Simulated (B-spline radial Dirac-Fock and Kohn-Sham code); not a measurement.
Electron momentum distribution of At⁷⁺: Compton profiles

System: At⁷⁺, configuration [Xe] 4f14 5d10.

The run's input, task.json:

```json
{"items": [{
  "Z": 85,
  "q": 7,
  "cfg": [[1, 0, 2], [2, 0, 2], [2, 1, 6], [3, 0, 2], [3, 1, 6], [3, 2, 10], [4, 0, 2], [4, 1, 6], [4, 2, 10], [4, 3, 14], [5, 0, 2], [5, 1, 6], [5, 2, 10]],
  "A": 210,
  "rrms": 5.5391,
  "do": ["scatter"],
  "s": [0.0, 0.05, 0.1, 0.15, 0.2, 0.25, 0.3, 0.35, 0.4, 0.45, 0.5, 0.6, 0.7, 0.8, 0.9, 1.0, 1.1, 1.2, 1.4, 1.6, 1.8, 2.0, 2.5, 3.0, 3.5, 4.0, 5.0, 6.0],
  "pz": [0, 0.1, 0.2, 0.3, 0.4, 0.5, 0.6, 0.8, 1.0, 1.2, 1.4, 1.6, 1.8, 2.0, 2.5, 3.0, 4.0, 5.0, 7.0, 10.0, 15.0, 20.0, 30.0, 40.0, 60.0, 100.0],
  "hv_scatter": [2000, 10000, 17479.3, 20000, 30000, 100000, 200000, 1000000]
}]}
```

Command: `python xray_run.py task.json out`

Level of theory: the impulse approximation on relativistic Hartree-Fock (Dirac-Fock) wave functions, averaged over the configuration; a radial finite-basis atomic code. pz is in atomic units of momentum; subshell profiles are per electron, for a selection of subshells; open shells are spread over both j values by their weights.

```tsv
pz	J total	J 1s1/2	J 3d5/2	J 5d3/2	J 5d5/2
1.2	6.180	0.00837	0.0278	0.172	0.176
1.4	5.950	0.00837	0.0278	0.166	0.169
1.6	5.677	0.00837	0.0278	0.157	0.159
1.8	5.371	0.00837	0.0278	0.145	0.145
2	5.045	0.00837	0.0278	0.130	0.130
2.5	4.245	0.00836	0.0278	0.0907	0.0877
3	3.597	0.00835	0.0278	0.0552	0.0516
4	2.829	0.00833	0.0277	0.0160	0.0142
5	2.398	0.00831	0.0276	0.00621	0.00595
7	1.683	0.00824	0.0271	0.00509	0.00503
10	0.9627	0.00810	0.0246	0.00194	0.00173
15	0.4745	0.00778	0.0167	0.000341	0.000340
20	0.2686	0.00735	0.00906	0.000309	0.000305
30	0.1058	0.00631	0.00201	0.000106	9.45e-05
40	0.04997	0.00518	0.000432	2.56e-05	2.11e-05
60	0.01617	0.00320	2.84e-05	1.90e-06	1.36e-06
100	0.003600	0.00111	< 1e-6	< 1e-6	< 1e-6
```

Q: What is the peak value J(0), and which subshell contributes most to it?

A: J(0) = 6.703. The 5d5/2 subshell gives the largest part, 16 %.

Mean momentum ⟨p⟩ by subshell (a.u.): 1s1/2 96.3, 2s1/2 34.3, 2p1/2 44.8, 2p3/2 37.7, 3s1/2 17.2, 3p1/2 20.5, 3p3/2 18.3, 3d3/2 22.1, 3d5/2 21.4, 4s1/2 9.05, 4p1/2 10.2, 4p3/2 9.28, 4d3/2 10.4, 4d5/2 10.1, 4f5/2 10.7, 4f7/2 10.6, 5s1/2 4.16, 5p1/2 4.46, 5p3/2 4.06, 5d3/2 4.01, 5d5/2 3.88.

Values without a named source are computed, but for edge energies of neutral atoms, which are taken from tables.
